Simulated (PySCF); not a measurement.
Computed properties of C8H9, SMILES Cc1[c]cc(C)cc1

C8H9, SMILES Cc1[c]cc(C)cc1 (connectivity only; charge and spin as stated), charge +1, multiplicity 1. Geometry optimised at PBE0-D3(BJ)/def2-SVP. The multiplicity is an assumed one; other spin states were not compared. The isomer is the one that the SMILES or the coordinates give; other isomers of the formula were not compared. One conformer was computed; it need not be the lowest. All values are computed for the isolated molecule unless a solvent is named; none is compared with measurement here.

**Structure.** All 45 harmonic modes at PBE0-D3(BJ)/def2-SVP (PySCF) are real, so it is a minimum. With heavy atoms numbered as in [CH3:1][c:2]1[cH:3][cH:4][c:5]([CH3:6])[cH:7][c:8]1, the shortest bond between them is C2–C8 at 1.324 Å and the longest C5–C6 at 1.495 Å.

**Vibrations.** The strongest infrared lines (harmonic, unscaled, degenerate partners summed) lie at 3242 cm⁻¹ (104 km/mol, H 91 %, C 9 %), 789 cm⁻¹ (52 km/mol, H 78 %, C 22 %), 1873 cm⁻¹ (49 km/mol, C 98 %). The softest mode is at 33 cm⁻¹ and the zero-point energy is 88.4 kcal/mol.

**Electronic structure.** M06-2X/def2-SVP (PySCF) places the frontier levels at -13.51 and -7.69 eV, a gap of 5.82 eV and a mean polarisability of 79.4 bohr³.

**Excitations.** TDA-PBE0/def2-SVPD (PySCF) has S1 at 2.04 eV (608 nm, f = 0.000, dark); the most intense of the 6 singlets computed lies at 5.50 eV (f = 0.01). T1 (TDA) is at 1.79 eV, 0.25 eV under S1.

**NMR.** GIAO shifts at HF/pcSseg-1 (PySCF) (non-relativistic, atoms alike by connectivity averaged): ¹³C from 13.8 to 351.0 ppm against TMS; ¹H from 3.4 to 9.0 ppm against TMS.
